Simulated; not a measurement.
A set of 12 reactions (ligand exchange), with CCSD(T)/CBS values in kJ/mol:

| reaction | ΔE |
| --- | --- |
| `C[O][Zr]1234([F])([N](C)C)[C@H]5[C@@H]1[C@@H]2[C@@H]3[C@H]54` + `CNC` → `C[O][Zr]1234([N](C)C)([N](C)C)[C@H]5[C@@H]1[C@@H]2[C@@H]3[C@H]54` + H–F | 105.6 |
| `CC1=CC(C)=[O+][B-](O)(O)O1` + HCl → `CC1=CC(C)=[O+][B-](O)(Cl)O1` + H₂O | 11.5 |
| `[CH3][Hf]12345678([OH])([C@H]9[C@@H]1[C@@H]2[C@@H]3[C@H]94)[C@H]1[C@@H]5[C@@H]6[C@@H]7[C@H]18` + H–F → `[OH][Hf]12345678([F])([C@H]9[C@@H]1[C@@H]2[C@@H]3[C@H]94)[C@H]1[C@@H]5[C@@H]6[C@@H]7[C@H]18` + CH₄ | -201.4 |
| `[F][Hf]([F])([SeH])[SeH]` + H–F → `[F][Hf]([F])([F])[SeH]` + H₂Se | -71.5 |
| `[CH3][SnH]([OH])[Cl]` + CH₃OH → `C[O][SnH]([CH3])[OH]` + HCl | 76.5 |
| `[CH3][SnH]([OH])[Cl]` + HBr → `[OH][SnH]([Cl])[Br]` + CH₄ | -113.9 |
| `[CH3][SnH]([OH])[Cl]` + `O[SiH3]` → `[CH3][SnH]([Cl])[O][SiH3]` + H₂O | -23.6 |
| `[O]=[Mo]([OH])([OH])([OH])[F]` + HCl → `[O]=[Mo]([OH])([OH])([OH])[Cl]` + H–F | -3.0 |
| `[O]=[Mo]([OH])([OH])([OH])[F]` + H–F → `[O]=[Mo]([OH])([OH])([F])[F]` + H₂O | -20.4 |
| `[CH3][SnH]([OH])[Cl]` + `C=N` → `C=[N][SnH]([CH3])[OH]` + HCl | 102.2 |
| `C[O][Zr]1234([F])([N](C)C)[C@H]5[C@@H]1[C@@H]2[C@@H]3[C@H]54` + NH₃ → `C[O][Zr]1234([NH2])([N](C)C)[C@H]5[C@@H]1[C@@H]2[C@@H]3[C@H]54` + H–F | 116.0 |
| `[CH3][Hf]12345678([OH])([C@H]9[C@@H]1[C@@H]2[C@@H]3[C@H]94)[C@H]1[C@@H]5[C@@H]6[C@@H]7[C@H]18` + H–F → `[CH3][Hf]12345678([F])([C@H]9[C@@H]1[C@@H]2[C@@H]3[C@H]94)[C@H]1[C@@H]5[C@@H]6[C@@H]7[C@H]18` + H₂O | -56.8 |

Isolated molecules relaxed with PBE0-D4/def2-TZVP; ΔE leaves out vibrations. CCSD(T)/CBS is the MP2 limit (def2-TZVPP, def2-QZVPP) plus CCSD(T) − MP2 in def2-TZVPP, frozen cores. This one scheme is used for every species. DFT in def2-TZVPP. B3LYP here is the variant with VWN-RPA as its local correlation; programs differ in this. Elements past krypton have def2 core potentials. For Br, Hf, Mo, Se, Sn, Zr outer-core shells are correlated without core-valence functions, which leaves a few kJ/mol of doubt a bond. Scalar relativity is left out up to krypton. Each species was taken in one conformer, which may not be the lowest. Close contacts that the SMILES don't draw, and that count in the energies: H···Zr 2.67 Å in `C[O][Zr]1234([N](C)C)([N](C)C)[C@H]5[C@@H]1[C@@H]2[C@@H]3[C@H]54`.

(1) Give the mean, mean absolute and largest difference (level minus CCSD(T)/CBS, kJ/mol) for: PBE-D4, r2SCAN-D4, PBE0-D4, B3LYP-D4, ωB97X-V, r2SCAN, B3LYP, HF/def2-TZVPP, CCSD/def2-TZVPP, CCSD(T)/def2-TZVPP, SCS-MP2/def2-QZVPP, HF/CBS(def2), MP2/CBS(def2), CCSD/CBS(def2). (An estimate is asked.)

The largest T1 diagnostic in the set is 0.024, for `[O]=[Mo]([OH])([OH])([OH])[Cl]` (customary mark 0.02).

CCSD(T)/CBS is a level of theory with its own doubt, and the functionals carry their triple-zeta basis error, so these figures describe this set and don't rank the functionals.

Results:

(1) The program gave:
```csv
level,mean,mean absolute,largest
PBE-D4,0.9,6.7,12.7
r2SCAN-D4,1.0,11.2,-22.7
PBE0-D4,1.8,6.0,12.4
B3LYP-D4,0.5,9.5,-20.9
ωB97X-V,1.4,11.5,23.6
r2SCAN,1.7,12.9,25.6
B3LYP,3.3,16.8,42.0
HF/def2-TZVPP,5.2,22.2,56.9
CCSD/def2-TZVPP,2.0,5.3,13.5
CCSD(T)/def2-TZVPP,0.8,3.4,7.7
SCS-MP2/def2-QZVPP,-0.5,1.7,-4.6
HF/CBS(def2),4.8,22.5,58.0
MP2/CBS(def2),-1.6,6.1,-18.9
CCSD/CBS(def2),1.2,3.4,9.6
```

Wall-clock times of runs on species here (2 to 34 atoms): PBE-D4/def2-TZVPP single point (29 runs), 0.2 to 39 s each on 2 to 11 threads, plus one NVIDIA H100 GPU for 10 of the runs; B3LYP-D4/def2-TZVPP single point (29 runs), 0.25 to 17 s each on 2 to 11 threads, plus one NVIDIA H100 GPU for 10 of the runs; wB97X-V/def2-TZVPP single point (29 runs), 0.4 to 28 s each on 2 to 11 threads, plus one NVIDIA H100 GPU for 10 of the runs; CCSD(T)/def2-QZVPP single point (9 runs), 0.75 to 87 s each on 2 threads; PBE0-D4/def2-TZVP vibrational analysis (17 runs), 0.8 s to 2.4 min each on 2 to 4 threads, plus one NVIDIA H100 GPU for one of the runs; PBE0-D4/def2-TZVP relaxation (29 runs), 0.65 s to 2.2 min each on 2 to 11 threads, plus one NVIDIA H100 GPU for 12 of the runs. They ran on various AMD EPYC and Arm Neoverse processors (where recorded). Some hosts and some GPUs were shared, so the times are rough. The program was a development build.
